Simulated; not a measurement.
Program: an electronic-structure code.

Input:

```yaml
crystal:
  lattice:
    - [4.58, 0.0, 0.0]
    - [2.29, 3.966396, 0.0]
    - [0.0, 0.0, 14.58843]
  atoms:
    - { symbol: Be, position: [0.0, 0.0, 0.0685475] }
    - { symbol: Be, position: [0.5, 0.0, 0.0685475] }
    - { symbol: Be, position: [0.0, 0.5, 0.0685475] }
    - { symbol: Be, position: [0.5, 0.5, 0.0685475] }
    - { symbol: Be, position: [-0.16728689, 0.33361592, 0.1906789] }
    - { symbol: Be, position: [0.33312412, 0.33353269, 0.19060989] }
    - { symbol: Be, position: [-0.16654689, 0.83322747, 0.19219808] }
    - { symbol: Be, position: [0.33310345, 0.83336981, 0.19058543] }
    - { symbol: Be, position: [-0.00404116, -0.00335502, 0.3106852] }
    - { symbol: Be, position: [0.50752372, -0.00380048, 0.3103287] }
    - { symbol: Be, position: [-0.00401263, 0.5071594, 0.31067836] }
    - { symbol: Be, position: [0.49929724, 0.50033116, 0.33270478] }
    - { symbol: Be, position: [0.16921079, 0.16519381, 0.41513776] }
basis:
  ecutwfc: 420.0
kpoints:
  mp_grid: { grid: [4, 4, 1] }
hamiltonian:
  xc: pbe
scf:
  occupations: { method: gaussian, width: 0.15 }
  lower_state_search: "off"
  max_iter: 60
neb:
  images: 0
  f_tol: 0.05
  initial_path: linear
  max_iterations: 8
  spring: 10.0
  constraints: [{ sites: [0, 1, 2, 3] }]
  final_atoms:
    - { symbol: Be, position: [0.0, 0.0, 0.0685475] }
    - { symbol: Be, position: [0.5, 0.0, 0.0685475] }
    - { symbol: Be, position: [0.0, 0.5, 0.0685475] }
    - { symbol: Be, position: [0.5, 0.5, 0.0685475] }
    - { symbol: Be, position: [-0.16687588, 0.33353269, 0.19060989] }
    - { symbol: Be, position: [0.33271311, 0.33361592, 0.1906789] }
    - { symbol: Be, position: [-0.16689655, 0.83336981, 0.19058543] }
    - { symbol: Be, position: [0.33345311, 0.83322747, 0.19219808] }
    - { symbol: Be, position: [0.00752372, -0.00380048, 0.3103287] }
    - { symbol: Be, position: [0.49595884, -0.00335502, 0.3106852] }
    - { symbol: Be, position: [-0.00070276, 0.50033116, 0.33270478] }
    - { symbol: Be, position: [0.49598737, 0.5071594, 0.31067836] }
    - { symbol: Be, position: [0.66921079, 0.16519381, 0.41513776] }
  order_check: true
```

Command:

```bash
$ dft run input.yaml --threads 1 --pin off --max-ram 3072MiB --backend cpu --events-out ev --progress --plain --runs-dir out
```

**Question.** Does this input run?

**Answer.** The input was rejected before any iteration.

```
Error: invalid value for `neb.images`: must be ≥ 1; got 0
```

Cost: the PBE path search behind this (13 atoms in its input) lasted 0.03 s of wall time on one thread of Intel Xeon Platinum 8375C (Ice Lake). The host was shared with other jobs. The program was a development build.
